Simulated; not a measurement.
Isolated molecules relaxed with PBE0-D4/def2-TZVP; ΔE leaves out vibrations. CCSD(T)/CBS adds triple-zeta CCSD(T) − MP2 to the extrapolated MP2 energy (def2 sets, frozen cores). DFT in def2-TZVPP. def2 core potentials past Kr. For Cd, Ge, In outer-core shells are correlated without core-valence functions, which leaves a few kJ/mol of doubt a bond. Scalar relativity is left out up to krypton. Each species was taken in one conformer, which may not be the lowest.

Reaction (substitution at a C–Ge bond): `[CH3][GeH]([F])[InH2]` + `[OH][Cd][OH]` → `C[O][Cd][OH]` + `[F][GeH2][InH2]`

| species | PBE0-D4 energy (Eh) |
| --- | --- |
| `[CH3][GeH]([F])[InH2]` | -2408.38095 |
| `[OH][Cd][OH]` | -319.32542 |
| `C[O][Cd][OH]` | -358.58287 |
| `[F][GeH2][InH2]` | -2369.08638 |

(1) Work out ΔE.

Largest T1 diagnostic among the species: 0.017.

## Answers

(1) ΔE = (-358.58287) + (-2369.08638) − (-2408.38095) − (-319.32542) = 0.03712 Eh = +97.5 kJ/mol. CCSD(T)/CBS gives +107.0 kJ/mol.

Leaving LDA and LC-ωPBE aside and taking each functional with its dispersion term where it has one, the values, not all of them listed here, spread over 11.0 kJ/mol, from BLYP-D4 to PBE-QIDH. In def2-TZVPP, CCSD(T) changes the Hartree–Fock value by +17.0 kJ/mol (the triples alone add +1.1 kJ/mol) and MP2 changes it by +26.5 kJ/mol. At CCSD(T), def2-SVP lies −33.6 kJ/mol from the extrapolated value and def2-TZVPP −5.8 kJ/mol.

Wall times of runs on species here (5 to 10 atoms): BLYP-D4/def2-TZVPP single point (4 runs), 0.45 to 4.1 s each; PBE0-D4/def2-TZVPP single point (4 runs), 0.5 to 6 s each; PBE0-D4/def2-TZVP relaxation (4 runs), 12 to 90 s each; CCSD(T)/def2-TZVPP single point (4 runs), 11 s to 4.6 min each. They ran on 2 to 4 threads of various AMD EPYC and Arm Neoverse processors. The hosts were shared, so the times are rough. The program was a development build.
